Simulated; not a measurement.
Input for the program:
Input:
```yaml
crystal:
  periodic: [false, false, false]
  atoms:
    - {symbol: Si, position_ang: [-0.00166170, 0.08538378, 0.00495698]}
    - {symbol: H, position_ang: [-1.25761844, -0.62511866, 0.01233517]}
    - {symbol: H, position_ang: [1.28088231, -0.57025423, -0.08173290]}
basis:
  gaussian:
    orbitals: 6-31G
magnetization: {spin_polarized: true, initial_magnetization: 2}
correlation: {method: ccsd, diis_vectors: 4}
```

Q: The run is on the lowest triplet of silylene, SiH2, an excited state (the ground state is a singlet). What does it give for the SCF-reference <S^2>, total energy, number of basis functions, MP2 correlation energy, coupled-cluster correlation energy (without the perturbative part), T1 diagnostic?

A: 
```json
{
 "SCF-reference <S^2>": "2.007",
 "total_energy": "-290.013768 Ha",
 "number_of_basis_functions": "17",
 "MP2 correlation energy": "-0.0341 Eh",
 "coupled-cluster correlation energy (without the perturbative part)": "-0.0489 Eh",
 "T1 diagnostic": "0.008"
}
```
